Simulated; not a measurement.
**Interaction energy ladder**

The pair of CO2 (SMILES O=C=O, atoms 1–3) and SiH4 (SMILES [SiH4], atoms 4–8), both closed shells, in one local arrangement (a lower one may exist), relaxed at PBE0-D4/def2-TZVP:

```
8
angstrom
O 1.0847 -0.2220 -2.8341
C 0.0249 -0.1081 -2.3861
O -1.0364 0.0054 -1.9388
Si -0.0196 0.0651 1.4330
H -1.0742 1.1063 1.3676
H 1.0265 0.3550 0.4172
H -0.6098 -1.2692 1.1607
H 0.6040 0.0675 2.7804
```

Computed with an electronic-structure code (basis: def2-TZVPPD, with def2-QZVPPD for the basis limit); correlated methods freeze the cores. B3LYP uses VWN-RPA correlation. Extrapolation: Hartree–Fock as exp(−7.88 √X), correlation as X^−2.97. Interaction energies count from these two fragments, frozen as in the pair, with the counterpoise correction; negative means bound.

(1) What is the interaction energy by CCSD(T) at an estimated basis limit (MP2 extrapolated from triple and quadruple zeta, plus CCSD(T) − MP2 in triple zeta)? (An estimate is asked for; the value comes from the calculation.)

(2) Which atoms make the shortest contact between the fragments?

T1 diagnostic: at most 0.019.

## Answers

(1) Computed: -4.2 kJ/mol. Hartree–Fock alone gives 1.7 kJ/mol at the basis limit, so without correlation the pair would not bind at this distance. It counts from the two fragments frozen as in the pair.

The same quantity by other methods in triple zeta, and each one's difference from that estimate:
```csv
method,E_int (kJ/mol),difference
PBE-D4,-4.4,-0.2
revPBE-D4,-2.4,1.8
BLYP-D4,-2.8,1.5
r2SCAN-D4,-4.2,0.1
B97M-V,-4.0,0.2
PBE0-D4,-4.1,0.2
B3LYP-D4,-3.6,0.7
HSE06-D4,-4.1,0.2
wB97X-V,-4.3,0.0
wB97M-V,-4.2,0.1
B2PLYP,-0.9,3.3
HF,1.7,6.0
MP2,-3.5,0.7
CCSD,-2.7,1.6
CCSD(T),-3.5,0.7
```
Differences are method less estimate.

(2) C2 and H6, 3.01 Å apart.

Basis-set superposition shift (counterpoise-corrected less uncorrected): CCSD(T) 1.2; MP2 1.1; HF 0.1; PBE0-D4 0.1; wB97M-V 0.1 kJ/mol.

For scale, one of the runs: CCSD(T)/def2-TZVPPD, 233 basis functions, launched by `dft run in.yaml --threads 4 --pin off --events-out ev --progress --plain --max-ram 9574MiB`. Hardware: 4 CPU threads of an Arm Neoverse V1, shared host. Wall time 79 s; peak host memory 4.1 GiB.
